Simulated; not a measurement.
Values are calculated unless marked as measured or tabulated.
Species: Np3+. Configuration: [Rn] 5f3 7p1 (not the ground configuration). Code: a radial shooting solver on a logarithmic mesh with Libxc functionals. Model: scalar-relativistic Kohn-Sham, BLYP, spin-unpolarised, spherical densities, finite nucleus; Fermi nuclear charge, rms radius 5.7436 fm.

Local quantities along the radius. ELF = 1/(1 + alpha^2) is the electron localisation function; alpha = (tau - tau_W)/tau_unif compares the Pauli kinetic energy density with that of the uniform gas; r v_xc is r times the local exchange-correlation potential (hartree bohr); -r V(r) is the screened charge that the Kohn-Sham potential presents (atomic units). tau is taken from the large components.

r (bohr)     ELF    alpha   r v_xc  -r V(r)
0.0007442  1.000  0.01855  -0.1488    92.57
0.001017   1.000  0.02105  -0.1706    92.38
0.0014     0.999  0.02492  -0.1998    92.12
0.001928   0.999  0.03103  -0.2371    91.76
0.002634   0.998  0.04096  -0.2811    91.29
0.003628   0.997  0.05928  -0.3332    90.64
0.004996   0.991  0.09578  -0.3891    89.76
0.006825   0.971   0.1741  -0.4417    88.64
0.009399   0.880   0.3693  -0.4863    87.14
0.01294    0.595   0.8255  -0.5172    85.19
0.01768    0.347    1.372  -0.5461    82.75
0.02435    0.435    1.140  -0.6357    79.63
0.03327    0.690   0.6705  -0.7882    75.88
0.04581    0.717   0.6287  -0.8881    71.17
0.06309    0.428    1.157  -0.9016    65.53
0.08619    0.422    1.169  -0.9974    59.19
0.1187     0.699   0.6569   -1.215    51.96
0.1635     0.480    1.041   -1.191    44.11
0.2233     0.379    1.280   -1.224    36.22
0.3075     0.714   0.6327   -1.496    28.41
0.4235     0.471    1.060   -1.342    21.50
0.5786     0.401    1.221   -1.250    15.98
0.7968     0.630   0.7658   -1.329    11.46
1.097      0.382    1.272   -1.179    8.040
1.499      0.559   0.8890   -1.139    5.931
2.064      0.524   0.9537  -0.9418    4.636
2.843      0.046    4.542  -0.7106    3.980
3.884      0.095    3.090  -0.5846    3.668
5.348      0.127    2.624  -0.4733    3.484
7.365      0.007    11.69  -0.2855    3.286
10.06      0.000    184.1  -0.1554    3.155

On this mesh the ELF has minima near r = 0.021, 0.074, 0.19, 0.49, 1.1, 3.3 bohr, which separate the shells, and maxima near 0.039 (0.74), 0.12 (0.70), 0.31 (0.71), 0.80 (0.63), 1.8 (0.63), 4.6 (0.17).

Self-consistent cycle (total energy in hartree, residual of the potential): 1: -28725.69604, 2e+01; 2: -28744.40774, 1e+01; 3: -28748.08134, 1e+00; 4: -28747.67463, 5e-01; 5: -28747.70854, 2e-01; 6: -28747.72354, 4e-02; 7: -28747.72423, 2e-03; 8: -28747.72425, 4e-04; 9: -28747.72425, 1e-04; 10: -28747.72425, 5e-05; 11: -28747.72425, 4e-06; 12: -28747.72425, 1e-06; 13: -28747.72425, 4e-08; 14: -28747.72425, 2e-08.

Timing: the calculation behind this took 0.23 s of wall time on one thread (processor not recorded).
